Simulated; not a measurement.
Results of a calculation; reference values are marked as such.
Fr17+, 70 electrons, occupied as [Xe] 4f14 5d2 (the NIST ground configuration).

Code: a radial shooting solver on a logarithmic mesh with Libxc functionals. Model: Dirac Kohn-Sham, PBEsol, spin-unpolarised, spherical densities, point nucleus; open shells are shared between the two j in proportion to 2j + 1.

Energy parts (hartree):
| part | energy |
|---|---|
| total | -24225.9859 |
| kinetic | 28923.0848 |
| electron-nucleus | -61002.6627 |
| Hartree | 8267.1462 |
| exchange-correlation | -413.5542 |

Orbitals (lengths in bohr, moments of r in powers of bohr; <r^-3> diverges for s and p1/2; r(90%) holds 90 % of the orbital's charge):
[
 {"orbital": "1s1/2", "occ.": "2", "eigenvalue (hartree)": "-3731.268", "<1/r>": "111.6", "r(90%)": "0.0272", "<r^-3>": "-"},
 {"orbital": "2s1/2", "occ.": "2", "eigenvalue (hartree)": "-692.5116", "<1/r>": "27.88", "r(90%)": "0.0968", "<r^-3>": "-"},
 {"orbital": "2p1/2", "occ.": "2", "eigenvalue (hartree)": "-666.9408", "<1/r>": "27.79", "r(90%)": "0.0843", "<r^-3>": "-"},
 {"orbital": "2p3/2", "occ.": "4", "eigenvalue (hartree)": "-560.0316", "<1/r>": "21.36", "r(90%)": "0.0969", "<r^-3>": "28870"},
 {"orbital": "3s1/2", "occ.": "2", "eigenvalue (hartree)": "-180.3403", "<1/r>": "10.19", "r(90%)": "0.236", "<r^-3>": "-"},
 {"orbital": "3p1/2", "occ.": "2", "eigenvalue (hartree)": "-168.7739", "<1/r>": "10.09", "r(90%)": "0.227", "<r^-3>": "-"},
 {"orbital": "3p3/2", "occ.": "4", "eigenvalue (hartree)": "-144.4912", "<1/r>": "8.401", "r(90%)": "0.251", "<r^-3>": "6995"},
 {"orbital": "3d3/2", "occ.": "4", "eigenvalue (hartree)": "-125.8622", "<1/r>": "8.305", "r(90%)": "0.226", "<r^-3>": "1238"},
 {"orbital": "3d5/2", "occ.": "6", "eigenvalue (hartree)": "-120.7985", "<1/r>": "7.945", "r(90%)": "0.232", "<r^-3>": "982.2"},
 {"orbital": "4s1/2", "occ.": "2", "eigenvalue (hartree)": "-53.05037", "<1/r>": "4.362", "r(90%)": "0.500", "<r^-3>": "-"},
 {"orbital": "4p1/2", "occ.": "2", "eigenvalue (hartree)": "-47.93366", "<1/r>": "4.251", "r(90%)": "0.506", "<r^-3>": "-"},
 {"orbital": "4p3/2", "occ.": "4", "eigenvalue (hartree)": "-41.75059", "<1/r>": "3.668", "r(90%)": "0.555", "<r^-3>": "1796"},
 {"orbital": "4d3/2", "occ.": "4", "eigenvalue (hartree)": "-33.50474", "<1/r>": "3.485", "r(90%)": "0.568", "<r^-3>": "294.5"},
 {"orbital": "4d5/2", "occ.": "6", "eigenvalue (hartree)": "-32.34834", "<1/r>": "3.360", "r(90%)": "0.583", "<r^-3>": "228.0"},
 {"orbital": "4f5/2", "occ.": "6", "eigenvalue (hartree)": "-21.55201", "<1/r>": "3.077", "r(90%)": "0.605", "<r^-3>": "54.21"},
 {"orbital": "4f7/2", "occ.": "8", "eigenvalue (hartree)": "-21.26414", "<1/r>": "3.031", "r(90%)": "0.613", "<r^-3>": "51.12"},
 {"orbital": "5s1/2", "occ.": "2", "eigenvalue (hartree)": "-19.90652", "<1/r>": "1.968", "r(90%)": "1.01", "<r^-3>": "-"},
 {"orbital": "5p1/2", "occ.": "2", "eigenvalue (hartree)": "-17.92858", "<1/r>": "1.873", "r(90%)": "1.05", "<r^-3>": "-"},
 {"orbital": "5p3/2", "occ.": "4", "eigenvalue (hartree)": "-16.38369", "<1/r>": "1.680", "r(90%)": "1.14", "<r^-3>": "457.3"},
 {"orbital": "5d3/2", "occ.": "0.8", "eigenvalue (hartree)": "-13.34428", "<1/r>": "1.518", "r(90%)": "1.25", "<r^-3>": "67.62"},
 {"orbital": "5d5/2", "occ.": "1.2", "eigenvalue (hartree)": "-13.07958", "<1/r>": "1.480", "r(90%)": "1.27", "<r^-3>": "52.87"}
]

The highest occupied level is 5d5/2 at -355.91 eV. The density falls to 0.001 e/bohr^3 at r = 1.90 bohr. Summed over all electrons, <r^2> = 13.12 bohr^2, which gives a Langevin (diamagnetic) susceptibility term of -10.4 x 10^-6 cm^3/mol.

Timing: the run behind this took 0.24 s of wall time on one thread (processor not recorded).
